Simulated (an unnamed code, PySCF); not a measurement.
Al(OH)3(SH2) (AlH5O3S), SMILES S.[OH][Al]([OH])[OH] (of its parts, which are bonded in the computed structure), neutral, multiplicity 1. Atoms are numbered in the order given.

```xyz
10

Al     0.5245     0.0587    -0.3391
O      0.4685     1.6606     0.2928
H      1.1896     1.9945     0.8346
O      1.8582    -0.8963     0.1596
H      2.0607    -1.7505    -0.2308
O     -0.3187    -0.2381    -1.8198
H     -0.0852     0.2352    -2.6242
S     -1.5718    -0.7418     0.9431
H     -1.7049     0.5662     1.2712
H     -2.1710    -0.5800    -0.2623
```
Charge 0, spin multiplicity 1.

Coordinates come from a B3LYP-D3(BJ)/def2-SVP optimisation. The structure was generated by enumeration; whether it is a known compound was not checked. Other conformers were not sampled.

Two levels are set side by side: PBE-D3(BJ)/def2-SVP (unnamed code) and B3LYP-D3(BJ)/def2-SVP (unnamed code). Each level has its own optimised geometry; the coordinates shown are those of the second. Frequencies come from the Hessian of PySCF at each geometry. Differences are taken from unrounded values.

```tsv
quantity	B3LYP-D3(BJ)
mean bond length (Å)	1.483
bond Al1–O2 (Å)	1.723
bond Al1–O4 (Å)	1.714
bond Al1–O6 (Å)	1.730
bond Al1–S8 (Å)	2.584
bond O2–H3 (Å)	0.962
bond O4–H5 (Å)	0.961
bond O6–H7 (Å)	0.962
bond S8–H9 (Å)	1.355
bond S8–H10 (Å)	1.356
highest harmonic wavenumber (cm⁻¹)	3924
mean harmonic wavenumber (cm⁻¹)	1063
zero-point energy (kcal/mol)	36.47
```

### Question
What does PBE-D3(BJ) give, and how far is it from B3LYP-D3(BJ)? (The exact figures need the calculation; the answer reports its results.)

### Answer

| quantity | PBE-D3(BJ) | PBE-D3(BJ) minus B3LYP-D3(BJ) |
|---|---|---|
| mean bond length (Å) | 1.495 | 0.012 |
| bond Al1–O2 (Å) | 1.734 | 0.011 |
| bond Al1–O4 (Å) | 1.725 | 0.011 |
| bond Al1–O6 (Å) | 1.760 | 0.030 |
| bond Al1–S8 (Å) | 2.575 | -0.010 |
| bond O2–H3 (Å) | 0.970 | 0.008 |
| bond O4–H5 (Å) | 0.969 | 0.008 |
| bond O6–H7 (Å) | 0.971 | 0.009 |
| bond S8–H9 (Å) | 1.366 | 0.011 |
| bond S8–H10 (Å) | 1.389 | 0.033 |
| highest harmonic wavenumber (cm⁻¹) | 3819 | -106 |
| mean harmonic wavenumber (cm⁻¹) | 1036 | -27 |
| zero-point energy (kcal/mol) | 35.54 | -0.92 |

Exact exchange shortens and stiffens bonds; PBE has none. Differences between two approximate levels are no errors against the true value.
